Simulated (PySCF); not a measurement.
In(PMe2H)F3, C2H7F3InP.
SMILES: `C[PH](C)->[In]([F])([F])[F]`

Method: PySCF 2.14.0, PBE0-D3(BJ)/def2-SVP geometry optimisation, gas phase, def2 core potentials past Kr.

Take the most abundant isotopes and a rigid rotor. 

Question: What are A, B and C (MHz)?

Answer: Ia = 268.04, Ib = 549.26, Ic = 637.20 u·Å²; 505379 MHz·u·Å²/I gives A = 1885, B = 920.1, C = 793.1 MHz.

Question: What kind of rotor is it?

Answer: An asymmetric top; Ray's κ = -0.768.

Question: Is it planar, by Δ = Ic − Ia − Ib?

Answer: Not planar: Δ = Ic − Ia − Ib = -180.10 u·Å². For a rigid frame Δ = −2 Σ m c², so Σ m c² = 90.05 u·Å² lies off the ab plane: 7.05 from hydrogen and 83.00 from heavier atoms. The atom farthest from that plane is 2.02 Å away.

Question: Give the other two planar moments, Paa and Pbb, and the rms extents of the mass along the axes.

Answer: Paa = Σ m a² = (Ib + Ic − Ia)/2 = 459.21 and Pbb = Σ m b² = (Ia + Ic − Ib)/2 = 177.99 u·Å². With the mass M = 233.93 u, the rms extents √(P/M) along a, b and c are 1.40, 0.87, 0.62 Å.

Question: Give the coordinates in the principal-axis frame, origin at the centre of mass.

Answer: The sense of each axis is arbitrary; atoms in the order of the calculation.
```json
{"atom": "In1", "mass (u)": "114.904", "a (Å)": "-0.698", "b (Å)": "-0.006", "c (Å)": "-0.021"}
{"atom": "P2", "mass (u)": "30.974", "a (Å)": "1.804", "b (Å)": "-0.030", "c (Å)": "0.699"}
{"atom": "C3", "mass (u)": "12.000", "a (Å)": "2.577", "b (Å)": "-1.446", "c (Å)": "-0.141"}
{"atom": "C4", "mass (u)": "12.000", "a (Å)": "2.503", "b (Å)": "1.465", "c (Å)": "-0.066"}
{"atom": "H5", "mass (u)": "1.008", "a (Å)": "2.319", "b (Å)": "-0.049", "c (Å)": "2.020"}
{"atom": "H6", "mass (u)": "1.008", "a (Å)": "2.255", "b (Å)": "-2.384", "c (Å)": "0.333"}
{"atom": "H7", "mass (u)": "1.008", "a (Å)": "3.674", "b (Å)": "-1.378", "c (Å)": "-0.133"}
{"atom": "H8", "mass (u)": "1.008", "a (Å)": "2.190", "b (Å)": "-1.416", "c (Å)": "-1.170"}
{"atom": "H9", "mass (u)": "1.008", "a (Å)": "2.148", "b (Å)": "1.458", "c (Å)": "-1.108"}
{"atom": "H10", "mass (u)": "1.008", "a (Å)": "2.105", "b (Å)": "2.356", "c (Å)": "0.440"}
{"atom": "H11", "mass (u)": "1.008", "a (Å)": "3.602", "b (Å)": "1.473", "c (Å)": "-0.027"}
{"atom": "F12", "mass (u)": "18.998", "a (Å)": "0.256", "b (Å)": "-0.086", "c (Å)": "-1.777"}
{"atom": "F13", "mass (u)": "18.998", "a (Å)": "-1.465", "b (Å)": "1.756", "c (Å)": "0.357"}
{"atom": "F14", "mass (u)": "18.998", "a (Å)": "-1.691", "b (Å)": "-1.602", "c (Å)": "0.518"}
```

Question: Which types of transition are allowed, and where do some lines up to J = 3 fall?

Answer: The dipole components are |μa| = 7.14 D, |μb| = 0.17 D, |μc| = 1.93 D. Intensities carry the squares of the components, which stand as 1.00 : 0.00 : 0.07 (a : b : c). Some lines, for components of 0.1 D or more:

```json
{"type": "a", "branch": "Q", "J(Ka,Kc)": "2(1,1) ← 2(1,2)", "MHz": "381", "lower level (cm⁻¹)": "0.199"}
{"type": "c", "branch": "Q", "J(Ka,Kc)": "1(1,1) ← 1(0,1)", "MHz": "965", "lower level (cm⁻¹)": "0.057"}
{"type": "b", "branch": "Q", "J(Ka,Kc)": "3(1,2) ← 3(0,3)", "MHz": "1460", "lower level (cm⁻¹)": "0.341"}
{"type": "c", "branch": "Q", "J(Ka,Kc)": "3(2,2) ← 3(1,2)", "MHz": "2713", "lower level (cm⁻¹)": "0.390"}
{"type": "c", "branch": "Q", "J(Ka,Kc)": "2(2,1) ← 2(1,1)", "MHz": "2896", "lower level (cm⁻¹)": "0.212"}
{"type": "b", "branch": "Q", "J(Ka,Kc)": "2(2,1) ← 2(1,2)", "MHz": "3277", "lower level (cm⁻¹)": "0.199"}
{"type": "a", "branch": "R", "J(Ka,Kc)": "2(0,2) ← 1(0,1)", "MHz": "3415", "lower level (cm⁻¹)": "0.057"}
{"type": "b", "branch": "R", "J(Ka,Kc)": "3(0,3) ← 2(1,2)", "MHz": "4243", "lower level (cm⁻¹)": "0.199"}
{"type": "b", "branch": "R", "J(Ka,Kc)": "2(1,2) ← 1(0,1)", "MHz": "4265", "lower level (cm⁻¹)": "0.057"}
{"type": "c", "branch": "Q", "J(Ka,Kc)": "3(3,1) ← 3(2,1)", "MHz": "5093", "lower level (cm⁻¹)": "0.482"}
{"type": "b", "branch": "Q", "J(Ka,Kc)": "3(3,0) ← 3(2,1)", "MHz": "5094", "lower level (cm⁻¹)": "0.482"}
{"type": "a", "branch": "R", "J(Ka,Kc)": "3(2,2) ← 2(2,1)", "MHz": "5140", "lower level (cm⁻¹)": "0.309"}
{"type": "a", "branch": "R", "J(Ka,Kc)": "3(2,1) ← 2(2,0)", "MHz": "5186", "lower level (cm⁻¹)": "0.309"}
{"type": "c", "branch": "R", "J(Ka,Kc)": "2(2,0) ← 1(1,0)", "MHz": "6461", "lower level (cm⁻¹)": "0.094"}
{"type": "c", "branch": "R", "J(Ka,Kc)": "3(1,2) ← 2(0,2)", "MHz": "6553", "lower level (cm⁻¹)": "0.171"}
{"type": "c", "branch": "R", "J(Ka,Kc)": "2(2,1) ← 1(1,1)", "MHz": "6577", "lower level (cm⁻¹)": "0.089"}
{"type": "b", "branch": "R", "J(Ka,Kc)": "2(2,0) ← 1(1,1)", "MHz": "6588", "lower level (cm⁻¹)": "0.089"}
{"type": "b", "branch": "R", "J(Ka,Kc)": "3(2,2) ← 2(1,1)", "MHz": "8036", "lower level (cm⁻¹)": "0.212"}
{"type": "c", "branch": "R", "J(Ka,Kc)": "3(2,1) ← 2(1,1)", "MHz": "8094", "lower level (cm⁻¹)": "0.212"}
{"type": "c", "branch": "R", "J(Ka,Kc)": "3(2,2) ← 2(1,2)", "MHz": "8417", "lower level (cm⁻¹)": "0.199"}
{"type": "b", "branch": "R", "J(Ka,Kc)": "3(3,1) ← 2(2,0)", "MHz": "10279", "lower level (cm⁻¹)": "0.309"}
{"type": "c", "branch": "R", "J(Ka,Kc)": "3(3,0) ← 2(2,0)", "MHz": "10280", "lower level (cm⁻¹)": "0.309"}
{"type": "c", "branch": "R", "J(Ka,Kc)": "3(3,1) ← 2(2,1)", "MHz": "10291", "lower level (cm⁻¹)": "0.309"}
```

Whether it is a minimum is left open (no frequencies). Constants of a rigid frame at the computed geometry: no zero-point averaging, no centrifugal distortion. A rigid rotor knows nothing of internal rotation, which can split or shift real lines.

Time and hardware: the PBE0-D3(BJ)/def2-SVP geometry optimisation behind this (14 atoms in its input) took 2.1 min on one thread of Arm Neoverse V1, with a peak memory of 0.59 GiB. The host was shared with other jobs, which can slow a run.
